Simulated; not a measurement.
**Cost against result**

Saddle point of CH$_{5}$BFNO, closed shell (CH₅BFNO ([CH3][O][B]([NH2])[F]) → BNHF ([NH][B][F]) + CH₄O ([CH3][OH]) (still joined by a long B–O bond); bonds formed: O2–H5; bonds broken: N4–H5; bonds weakened to dative contacts: B1–O2), PBE0-D4/def2-TZVP structure:

```csv
atom,x (Å),y (Å),z (Å)
B1,-0.9501,0.5941,-0.3351
O2,-0.2475,-0.6230,0.3029
C3,1.0098,-0.4336,0.9565
N4,-0.9017,0.2330,-1.6225
H5,-0.2242,-0.8308,-0.7741
F6,-1.3285,1.5391,0.5157
H7,1.4014,-1.4101,1.2365
H8,0.8384,0.1656,1.8496
H9,1.7096,0.0789,0.2918
H10,-1.3071,0.6866,-2.4214
```

Barriers are electronic and count from the start structure reached by relaxing down the imaginary mode.

Program: an electronic-structure code. Basis: as named in each row. Cores are frozen in the correlated methods. B3LYP uses VWN-RPA correlation. Extrapolation: Hartree–Fock as exp(−7.88 √X), correlation as X^−2.97.

Times are rough, for one single point on 4 threads of a shared host (Arm Neoverse V1).

The estimate by CCSD(T) at an estimated basis limit (MP2 extrapolated from triple and quadruple zeta, plus CCSD(T) − MP2 in triple zeta) is 68.70 kcal/mol.

```
      method       basis  time (s)  barrier (kcal/mol)  method less estimate
          HF      STO-3G   under 1               90.14                 21.45
      PBE-D4      STO-3G   under 1               56.71                -11.98
       SPW92    def2-SVP   under 1               59.45                 -9.25
    B3LYP-D4       6-31G   under 1               71.05                  2.36
      PBE-D4    def2-SVP   under 1               62.14                 -6.56
     PBE0-D4    def2-SVP   under 1               67.49                 -1.20
       SPW92  def2-TZVPP   under 1               60.12                 -8.58
      PBE-D4  def2-TZVPP         1               62.70                 -5.99
     BLYP-D4  def2-TZVPP         1               64.58                 -4.12
    B3LYP-D4  def2-TZVPP         2               68.44                 -0.26
    BHLYP-D4  def2-TZVPP         2               74.03                  5.33
     PBE0-D4  def2-TZVPP         2               67.58                 -1.12
CAM-B3LYP-D4  def2-TZVPP         2               69.71                  1.02
   r2SCAN-D4  def2-TZVPP         3               67.11                 -1.58
     wB97M-V    def2-SVP         3               67.97                 -0.73
  r2SCAN0-D4  def2-TZVPP         3               70.15                  1.46
     CCSD(T)    def2-SVP         4               69.88                  1.19
      B2PLYP  def2-TZVPP         4               68.69                 -0.01
  RPA on PBE  def2-TZVPP         4               67.41                 -1.29
    PBE-QIDH  def2-TZVPP         4               69.76                  1.07
     wB97X-V  def2-TZVPP         6               69.70                  1.01
     wB97M-V  def2-TZVPP         6               68.36                 -0.34
      B97M-V  def2-TZVPP         6               69.96                  1.26
         MP2  def2-QZVPP        15               67.43                 -1.27
     CCSD(T)  def2-TZVPP        90               68.61                 -0.09
```

All methods are single points on the PBE0-D4 structures.

T1 diagnostic: at most 0.014.

Labels in which every atom is bracketed show which atoms are joined, not bond orders.
